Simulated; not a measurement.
Reactions of BFH2OSi, SMILES `FB1O[SiH2]1`.

Calculated with an electronic-structure code (gas phase, PBE0-D4/def2-TZVP geometries, no zero-point term in ΔE). CCSD(T)/CBS is the MP2 limit (def2-TZVPP, def2-QZVPP) plus CCSD(T) − MP2 in def2-TZVPP, frozen cores. This one scheme is used for every species. DFT in def2-TZVPP. Elements past krypton have def2 core potentials. For Ge, Hf outer-core shells are correlated without core-valence functions, which leaves a few kJ/mol of doubt a bond. Scalar relativity is left out up to krypton. One conformer a species, not always the lowest.

```json
{"reaction": "`FB1O[SiH2]1` + `F[Si]Cl` → `ClB1O[SiH2]1` + `F[Si]F`", "MP2/CBS(def2) (kJ/mol)": "-9", "HF/CBS(def2) (kJ/mol)": "3", "PBE0-D4 (kJ/mol)": "1"}
{"reaction": "`FB1O[SiH2]1` + `N=[C](N)[GeH3]` → `[GeH3][B]1O[SiH2]1` + `N=C(N)F`", "MP2/CBS(def2) (kJ/mol)": "140", "HF/CBS(def2) (kJ/mol)": "132", "PBE0-D4 (kJ/mol)": "118"}
{"reaction": "`FB1O[SiH2]1` + `OC[SiH2]S` → `B1O[SiH2]1` + `OC(F)[SiH2]S`", "MP2/CBS(def2) (kJ/mol)": "189", "HF/CBS(def2) (kJ/mol)": "194", "PBE0-D4 (kJ/mol)": "175"}
{"reaction": "`FB1O[SiH2]1` + `[NH2][Hf]([F])([F])[Cl]` → `NB1O[SiH2]1` + `[F][Hf]([F])([F])[Cl]`", "MP2/CBS(def2) (kJ/mol)": "-83", "HF/CBS(def2) (kJ/mol)": "-83", "PBE0-D4 (kJ/mol)": "-88"}
{"reaction": "`FB1O[SiH2]1` + `[OH][GeH2][GeH2][OH]` → `OB1O[SiH2]1` + `[OH][GeH2][GeH2][F]`", "MP2/CBS(def2) (kJ/mol)": "-24", "HF/CBS(def2) (kJ/mol)": "-31", "PBE0-D4 (kJ/mol)": "-28"}
```

Give the CCSD(T)/CBS values in the same order. (An estimate is asked.)

The calculation gave: -6, 132, 181, -82, -24 kJ/mol.

Largest T1 diagnostic: 0.017, for `B1O[SiH2]1`.

Wall-clock times of runs on species here (3 to 10 atoms): PBE0-D4/def2-TZVPP single point (16 runs), 0.65 to 3.2 s each; MP2/def2-QZVPP single point (14 runs), 5.5 to 24 s each; PBE0-D4/def2-TZVP relaxation (16 runs), 4.4 to 49 s each; PBE0-D4/def2-TZVP vibrational analysis (12 runs), 4.3 s to 2.1 min each. They ran on 2 to 4 threads of various AMD EPYC and Arm Neoverse processors (where recorded). Some hosts were shared, and the program was a development build.
